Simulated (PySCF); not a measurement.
**One change at a time: excitation energies**

Computed with TDDFT CAM-B3LYP/def2-SVPD, vertical, gas phase, core orbitals frozen in the response (PySCF 2.14.0, density-fitted response routines). Geometries: GFN2-xTB; one conformer of each isolated species. Triplets are in the Tamm–Dancoff approximation.

Parent: `[H]/P=C\C` (1-phosphapropene), with lowest singlet excitation energy 4.88 eV, HOMO energy -8.49 eV, LUMO energy -0.30 eV, mean static polarisability 52.3 au. Its spectrum: 254 nm (f 0.009); 222 nm (f 0.270); 186 nm (f 0.020); 181 nm (f 0.001); 169 nm (f 0.006).

Problem. How do these changes move the values? H replaced by CH2PH2 (`C/C=P\CP`); H replaced by CH2OCH3 (`C/C=P\COC`); H replaced by CH2PMe2 (`C/C=P/CP(C)C`).

Solution. 

| change | SMILES | Δ S1 (eV) | Δ HOMO (eV) | Δ LUMO (eV) | Δ α (au) |
| --- | --- | --- | --- | --- | --- |
| H replaced by CH2PH2 | C/C=P\CP | -0.11 | +0.20 | +0.02 | +38.4 |
| H replaced by CH2OCH3 | C/C=P\COC | -0.75 | +0.36 | -0.06 | +28.9 |
| H replaced by CH2PMe2 | C/C=P/CP(C)C | -0.25 | +0.66 | +0.07 | +62.9 |

S1 falls most with H replaced by CH2OCH3 (-0.75 eV); all changes lower it. S1 is simply the lowest singlet of each species and needn't be the same kind of state throughout.

Lowest levels of each derivative:
- `C/C=P\CP`: 4.77 eV (f 0.009); 5.34 eV (f 0.002); 5.42 eV (f 0.283)
- `C/C=P\COC`: 4.12 eV (f 0.006); 5.32 eV (f 0.240); 5.64 eV (f 0.012)
- `C/C=P/CP(C)C`: 4.63 eV (f 0.007); 4.92 eV (f 0.039); 5.18 eV (f 0.185)

Timing: 4 timed runs behind this (TDDFT CAM-B3LYP/def2-SVPD; inputs of 8 to 19 atoms) took 13 s to 2.5 min of wall time each, on one thread (processor not recorded).
